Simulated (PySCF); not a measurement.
C$_{5}$H$_{14}$AlN, singlet, geometry from GFN2-xTB (such geometries of metal compounds can be far from the true shape); CASSCF(6,7)/STO-3G run with PySCF.

Input for PySCF:
```python
from pyscf import gto, scf, mcscf
import numpy

mol = gto.Mole()
mol.atom = '''
    Al   -1.226900    0.993779   -0.107163
    H    -2.373788    0.667145   -1.084692
    C    -1.419965    2.332828    1.349642
    H    -0.762854    3.199645    1.216336
    H    -1.181884    1.919485    2.336222
    H    -2.443076    2.719207    1.405929
    N     0.271658    0.050686   -0.439278
    C     1.434140    0.035081    0.433586
    C     1.314610   -0.948064    1.600718
    C     0.332088   -0.791090   -1.619924
    C     0.275880   -2.295782   -1.348312
    H     2.336001   -0.185227   -0.150215
    H     1.547125    1.039380    0.859985
    H     2.158564   -0.831694    2.277479
    H     0.393342   -0.741293    2.144594
    H     1.283380   -1.977255    1.256627
    H    -0.541118   -0.517956   -2.229530
    H     1.237663   -0.565174   -2.201611
    H    -0.568693   -2.519856   -0.699677
    H     0.153315   -2.835117   -2.285125
    H     1.189599   -2.643060   -0.872517
'''
mol.basis = 'sto-3g'
mol.charge = 0
mol.spin = 0
mol.verbose = 4
mol.build()

mf = scf.RHF(mol)
mf.kernel()
mc = mcscf.CASSCF(mf, 7, 6)
mc.fix_spin_(ss=0.0)
mc.kernel()
occ = numpy.linalg.eigvalsh(mc.fcisolver.make_rdm1(mc.ci, mc.ncas, mc.nelecas))[::-1]
ss = mc.fcisolver.spin_square(mc.ci, mc.ncas, mc.nelecas)[0]
print('natural occupations', occ.round(4), ' <S^2>', round(ss, 4))
```

Output, abridged:

```
PySCF version 2.14.0

[INPUT] verbose = 4
[INPUT] num. atoms = 21
[INPUT] num. electrons = 64
[INPUT] charge = 0
[INPUT] spin (= nelec alpha-beta = 2S) = 0
[INPUT] symmetry False subgroup None
[INPUT] Mole.unit = angstrom
[INPUT] Symbol           X                Y                Z      unit          X                Y                Z       unit  Magmom
[...]
nuclear repulsion = 374.231365739993
number of shells = 37
number of NR pGTOs = 159
number of NR cGTOs = 53
basis = sto-3g
ecp = {}

******** <class 'pyscf.scf.hf.RHF'> ********
method = RHF
initial guess = minao
damping factor = 0
level_shift factor = 0
DIIS = <class 'pyscf.scf.diis.CDIIS'>
diis_start_cycle = 1
diis_space = 8
diis_damp = 0
SCF conv_tol = 1e-09
SCF conv_tol_grad = None
SCF max_cycles = 50
direct_scf = True
direct_scf_tol = 1e-13
Set gradient conv threshold to 3.16228e-05
Initial guess from minao.
init E= -488.637471627238
[...]
cycle= 1 E= -487.928257089818  delta_E= 0.709  |g|= 0.438  |ddm|=  5.2
[...]
cycle= 2 E= -487.994427729805  delta_E= -0.0662  |g|= 0.146  |ddm|= 0.795
[...]
cycle= 3 E= -488.001783349536  delta_E= -0.00736  |g|= 0.0359  |ddm|= 0.236
[...]
cycle= 4 E= -488.002377288281  delta_E= -0.000594  |g|= 0.00389  |ddm|= 0.0762
[...]
cycle= 5 E= -488.002385880707  delta_E= -8.59e-06  |g|= 0.00133  |ddm|= 0.00794
[...]
cycle= 6 E= -488.002387196031  delta_E= -1.32e-06  |g|= 0.000235  |ddm|= 0.0036
[...]
cycle= 7 E= -488.00238725158  delta_E= -5.55e-08  |g|= 5.76e-05  |ddm|= 0.00077
[...]
cycle= 8 E= -488.002387254524  delta_E= -2.94e-09  |g|= 1.18e-05  |ddm|= 0.00018
[...]
cycle= 9 E= -488.002387254643  delta_E= -1.19e-10  |g|= 2.46e-06  |ddm|= 3.79e-05
[...]
Extra cycle  E= -488.002387254649  delta_E= -5.91e-12  |g|= 9.42e-07  |ddm|= 4.93e-06
converged SCF energy = -488.002387254649

******** <class 'pyscf.mcscf.mc1step.CASSCF'> ********
CAS (3e+3e, 7o), ncore = 29, nvir = 17
max_cycle_macro = 50
max_cycle_micro = 4
conv_tol = 1e-07
conv_tol_grad = None
orbital rotation max_stepsize = 0.02
orbital rotation threshold for CI restart = 0.01
augmented hessian ah_max_cycle = 30
augmented hessian ah_conv_tol = 1e-12
augmented hessian ah_linear dependence = 1e-14
augmented hessian ah_level shift = 1e-08
augmented hessian ah_start_tol = 2.5
augmented hessian ah_start_cycle = 3
augmented hessian ah_grad_trust_region = 3
kf_trust_region = 3
kf_interval = 4
ci_response_space = 4
ci_grad_trust_region = 3
with_dep4 0
natorb = False
canonicalization = True
sorting_mo_energy = False
ao2mo_level = 2
internal_rotation = False
******** <class 'pyscf.fci.addons.SpinPenaltyFCISolver'> ********
max. cycles = 50
conv_tol = 1e-08
davidson only = True
linear dependence = 1e-12
level shift = 0.001
max iter space = 12
nroots = 1
pspace_size = 400
spin = None
CASCI E = -488.011808325749  S^2 = 0.0000000
Set conv_tol_grad to 0.000316228
macro iter   1 ( 21 JK    4 micro), CASSCF E = -488.021981884101  dE = -1.01735584e-02  S^2 = 0.0000000
               |grad[o]|=0.0171  |grad[c]|=0.0332  |ddm|=0.0941  |maxRot[o]|= 0.26
macro iter   2 ( 21 JK    4 micro), CASSCF E = -488.031174368274  dE = -9.19248417e-03  S^2 = 0.0000000
               |grad[o]|= 0.02  |grad[c]|=0.0103  |ddm|=0.0176  |maxRot[o]|=0.158
macro iter   3 ( 21 JK    4 micro), CASSCF E = -488.037559087828  dE = -6.38471955e-03  S^2 = 0.0000000
               |grad[o]|=0.0175  |grad[c]|=0.0128  |ddm|=0.013  |maxRot[o]|=0.293
macro iter   4 ( 21 JK    4 micro), CASSCF E = -488.039975699282  dE = -2.41661145e-03  S^2 = 0.0000000
               |grad[o]|=0.00998  |grad[c]|=0.00672  |ddm|=0.00438  |maxRot[o]|=0.308
macro iter   5 ( 21 JK    4 micro), CASSCF E = -488.040072551120  dE = -9.68518383e-05  S^2 = 0.0000000
               |grad[o]|=0.00554  |grad[c]|=0.00757  |ddm|=0.002  |maxRot[o]|=0.0707
macro iter   6 ( 21 JK    4 micro), CASSCF E = -488.040029903129  dE =  4.26479907e-05  S^2 = 0.0000000
               |grad[o]|=0.00509  |grad[c]|=0.00725  |ddm|=0.00134  |maxRot[o]|=0.0128
[...]
               |grad[o]|=0.00136  |grad[c]|=0.00634  |ddm|=0.0018  |maxRot[o]|=0.0661
macro iter  33 ( 19 JK    4 micro), CASSCF E = -488.049376344388  dE = -5.43962839e-05  S^2 = 0.0000000
               |grad[o]|=0.00136  |grad[c]|=0.00597  |ddm|=0.00197  |maxRot[o]|=0.0322
macro iter  34 (  7 JK    2 micro), CASSCF E = -488.049483696063  dE = -1.07351675e-04  S^2 = 0.0000000
               |grad[o]|=0.00128  |grad[c]|=0.00515  |ddm|=0.00293  |maxRot[o]|=0.0374
macro iter  35 ( 15 JK    4 micro), CASSCF E = -488.049447492371  dE =  3.62036923e-05  S^2 = 0.0000000
               |grad[o]|=0.000543  |grad[c]|=0.00439  |ddm|=0.00182  |maxRot[o]|=0.0411
macro iter  36 ( 19 JK    4 micro), CASSCF E = -488.049518583559  dE = -7.10911884e-05  S^2 = 0.0000000
               |grad[o]|=0.00122  |grad[c]|=0.00302  |ddm|=0.000847  |maxRot[o]|=0.0325
macro iter  37 ( 17 JK    4 micro), CASSCF E = -488.049517794887  dE =  7.88672196e-07  S^2 = 0.0000000
               |grad[o]|=0.000638  |grad[c]|=0.00398  |ddm|=0.00191  |maxRot[o]|=0.0284
macro iter  38 ( 21 JK    4 micro), CASSCF E = -488.049577479033  dE = -5.96841459e-05  S^2 = 0.0000000
               |grad[o]|=0.000915  |grad[c]|=0.000821  |ddm|=0.00114  |maxRot[o]|=0.0241
macro iter  39 ( 18 JK    4 micro), CASSCF E = -488.049873903591  dE = -2.96424558e-04  S^2 = 0.0000000
               |grad[o]|=0.000712  |grad[c]|=0.0104  |ddm|=0.00434  |maxRot[o]|=0.0497
macro iter  40 ( 20 JK    4 micro), CASSCF E = -488.050582751087  dE = -7.08847496e-04  S^2 = 0.0000000
               |grad[o]|=0.00299  |grad[c]|=0.00999  |ddm|=0.00823  |maxRot[o]|=0.0616
macro iter  41 ( 21 JK    4 micro), CASSCF E = -488.050961589240  dE = -3.78838153e-04  S^2 = 0.0000000
               |grad[o]|=0.00563  |grad[c]|=0.016  |ddm|=0.00651  |maxRot[o]|=0.043
macro iter  42 ( 21 JK    4 micro), CASSCF E = -488.050928392348  dE =  3.31968921e-05  S^2 = 0.0000000
               |grad[o]|=0.00599  |grad[c]|=0.0187  |ddm|=0.00587  |maxRot[o]|=0.0252
macro iter  43 ( 21 JK    4 micro), CASSCF E = -488.051605654543  dE = -6.77262195e-04  S^2 = 0.0000000
               |grad[o]|=0.00654  |grad[c]|=0.0124  |ddm|=0.00425  |maxRot[o]|=0.0301
macro iter  44 ( 21 JK    4 micro), CASSCF E = -488.052942064686  dE = -1.33641014e-03  S^2 = 0.0000000
               |grad[o]|=0.0059  |grad[c]|=0.0159  |ddm|=0.00302  |maxRot[o]|=0.082
macro iter  45 ( 17 JK    4 micro), CASSCF E = -488.053144640265  dE = -2.02575579e-04  S^2 = 0.0000000
               |grad[o]|=0.0039  |grad[c]|=0.0127  |ddm|=0.00222  |maxRot[o]|=0.0161
macro iter  46 ( 15 JK    4 micro), CASSCF E = -488.053495096598  dE = -3.50456333e-04  S^2 = 0.0000000
               |grad[o]|=0.00348  |grad[c]|=0.0108  |ddm|=0.00125  |maxRot[o]|=0.0315
macro iter  47 ( 12 JK    4 micro), CASSCF E = -488.053594164935  dE = -9.90683367e-05  S^2 = 0.0000000
               |grad[o]|=0.002  |grad[c]|=0.00279  |ddm|=0.00151  |maxRot[o]|=0.0142
macro iter  48 ( 12 JK    4 micro), CASSCF E = -488.053648676517  dE = -5.45115819e-05  S^2 = 0.0000000
               |grad[o]|=0.00138  |grad[c]|=0.00167  |ddm|=0.000897  |maxRot[o]|=0.0112
macro iter  49 (  8 JK    2 micro), CASSCF E = -488.053666604433  dE = -1.79279169e-05  S^2 = 0.0000000
               |grad[o]|=0.000713  |grad[c]|=0.000461  |ddm|=0.000474  |maxRot[o]|=0.00816
macro iter  50 (  9 JK    2 micro), CASSCF E = -488.053669131918  dE = -2.52748475e-06  S^2 = 0.0000000
               |grad[o]|=0.000247  |grad[c]|=0.000327  |ddm|=0.00021  |maxRot[o]|=0.00378
1-step CASSCF not converged,  50 macro (929 JK 192 micro) steps
CASSCF canonicalization
Density matrix diagonal elements [1.97867745 1.97803409 1.97895931 0.01892489 0.01590386 0.01193276
 0.01756764]
CASSCF energy = -488.053669131918
CASCI E = -488.053669131918  E(CI) = -8.29795937568429  S^2 = 0.0000000
natural occupations [1.9828e+00 1.9794e+00 1.9742e+00 2.5200e-02 1.9900e-02 1.7400e-02
 1.1000e-03]  <S^2> 0.0
```

The run did not converge; its last values are not results.
